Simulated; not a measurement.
A set of 12 reactions (ligand exchange), with CCSD(T)/CBS values in kJ/mol:

```csv
reaction,ΔE
`C#C[Se][SiH3]` + `BS` → `BS[SiH3]` + `C#C[SeH]`,16.4
`CC[SiH](O)[SiH3]` + `N[SiH](N)N` → `N[SiH](N)N[SiH3]` + `CC[SiH2]O`,-60.5
`F[SiH](F)S[SiH2]Cl` + NH₃ → `N[SiH](F)F` + `S[SiH2]Cl`,-9.2
`[F][GaH][O][SiH3]` + `C=NCS` → `C=NCS[SiH3]` + `[OH][GaH][F]`,45.0
`[SiH3][SiH]1NC[SiH2]1` + `N=C(O)CO` → `OC/C(O)=N\[SiH3]` + `C1N[SiH2][SiH2]1`,-45.0
`F[SiH2][CH](F)[SnH3]` + HBr → `[Br][SnH3]` + `FC[SiH2]F`,-129.7
`C[Se][SiH2]Cl` + HI → `Cl[SiH2]I` + `C[SeH]`,-16.4
`[SiH3]B[CH2][InH2]` + CH₃OH → `C[O][InH2]` + `CB[SiH3]`,15.4
`CC([SiH3])=C=N` + `[OH][Sc]([F])[F]` → `[F][Sc]([F])[O][SiH3]` + `CC=C=N`,-92.4
`OC[CH2][GaH2]` + PH₃ → `[PH2][GaH2]` + `CCO`,-34.9
`O[Si](Cl)(Cl)O[SiH3]` + `OB(S)S` → `[SiH3]OB(S)S` + `O[Si](O)(Cl)Cl`,16.6
`FC[SiH2][SiH3]` + `BNC=C` → `BN([SiH3])C=C` + `FC[SiH3]`,-31.1
```

Gas-phase electronic energies from the program, PBE0-D4/def2-TZVP geometries. CBS: MP2 limit from def2 TZ/QZ plus the TZ coupled-cluster correction, frozen cores. This one scheme is used for every species. DFT in def2-TZVPP. B3LYP here is the variant with VWN-RPA as its local correlation; programs differ in this. def2 core potentials past Kr. For Br, Ga, I, In, Sc, Se, Sn outer-core shells are correlated without core-valence functions, which leaves a few kJ/mol of doubt a bond. Scalar relativity is left out up to krypton. Each species was taken in one conformer, which may not be the lowest. Close contacts that the SMILES don't draw, and that count in the energies: Ga···O 2.21 Å in `OC[CH2][GaH2]`.

(1) Give the mean, mean absolute and largest difference (level minus CCSD(T)/CBS, kJ/mol) for: PBE-D4, r2SCAN-D4, PBE0-D4, B3LYP-D4, ωB97M-V, B2PLYP, r2SCAN, HF/def2-TZVPP, MP2/def2-TZVPP, SCS-MP2/def2-TZVPP, CCSD(T)/def2-TZVPP, HF/def2-QZVPP, SCS-MP2/def2-QZVPP, CCSD/CBS(def2). (Estimate.)

The largest T1 diagnostic in the set is 0.017, for `C[O][InH2]` (customary mark 0.02).

CCSD(T)/CBS is a level of theory with its own doubt, and the functionals carry their triple-zeta basis error, so these figures describe this set and don't rank the functionals.

## Answers

(1) Computed: 
```
             level   mean  mean absolute  largest
            PBE-D4    5.2           10.7     24.3
         r2SCAN-D4    0.6            4.4     12.9
           PBE0-D4    3.1            7.1     18.5
          B3LYP-D4   -1.3            4.0    -20.3
           ωB97M-V   -1.2            2.3     -6.8
            B2PLYP   -3.2            4.8    -20.9
            r2SCAN    0.2            4.4     13.7
     HF/def2-TZVPP  -12.7           18.3    -52.4
    MP2/def2-TZVPP   -0.6            3.9     -9.1
SCS-MP2/def2-TZVPP   -2.7            4.8    -10.8
CCSD(T)/def2-TZVPP    1.0            2.3      6.7
     HF/def2-QZVPP  -13.4           19.4    -53.2
SCS-MP2/def2-QZVPP   -3.5            4.8    -10.4
    CCSD/CBS(def2)   -1.8            2.7     -7.4
```

Wall-clock times of runs on species here (2 to 15 atoms): PBE-D4/def2-TZVPP single point (48 runs), 0.4 to 7.5 s each on 2 to 4 threads, plus one NVIDIA H100 GPU for 4 of the runs; B3LYP-D4/def2-TZVPP single point (48 runs), 0.4 to 11 s each on 2 to 4 threads, plus one NVIDIA H100 GPU for 4 of the runs; B97M-V/def2-TZVPP single point (38 runs), 0.9 to 12 s each on 2 to 4 threads, plus one NVIDIA H100 GPU for one of the runs; CCSD(T)/def2-QZVPP single point (8 runs), 2.6 to 87 s each on 2 threads, plus one NVIDIA H100 GPU for 2 of the runs; PBE0-D4/def2-TZVP relaxation (48 runs), 2 s to 2.3 min each on 2 to 4 threads, plus one NVIDIA H100 GPU for 7 of the runs; PBE0-D4/def2-TZVP vibrational analysis (38 runs), 3.5 s to 4.7 min each on 2 to 4 threads, plus one NVIDIA H100 GPU for 2 of the runs. They ran on various AMD EPYC, Arm Neoverse and Intel Xeon processors (where recorded). Some hosts and some GPUs were shared, and the program was a development build.
